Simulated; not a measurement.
The copper ion Cu16+, 13 electrons, occupied as [Ne] 3s2 3p1 (the NIST ground configuration). Method: scalar-relativistic Kohn-Sham, PBE, spin-unpolarised, spherical densities, point nucleus; computed with a radial shooting solver on a logarithmic mesh with Libxc functionals.

Unscreened Slater integrals over Kohn-Sham orbitals (hartree).

integral,value
"F0(3p,3p)",1.5301
"F2(3p,3p)",0.77557
"F0(3p,3s)",1.5157
"G1(3p,3s)",0.99556
"F0(3p,2p)",2.0329
"F2(3p,2p)",0.49069
"G0(3p,2p)",0.19775
"G2(3p,2p)",0.21357
"F0(3p,2s)",1.9779
"G1(3p,2s)",0.15489
"F0(3s,3s)",1.5048
"F0(3s,2p)",1.9747
"G1(3s,2p)",0.19611
"F0(3s,2s)",1.9359
"G0(3s,2s)",0.15569
"F0(2p,2p)",4.4808
"F2(2p,2p)",2.1205
"F0(2p,2s)",4.1204
"G1(2p,2s)",2.3672
"F0(2s,2s)",3.8891

Derived for the open shells (J is the average intra-shell exchange parameter used in DFT+U). 3p: J = F2/5 = 0.1551 hartree.

The run behind this needed 0.07 s (wall time) on one thread (processor not recorded).
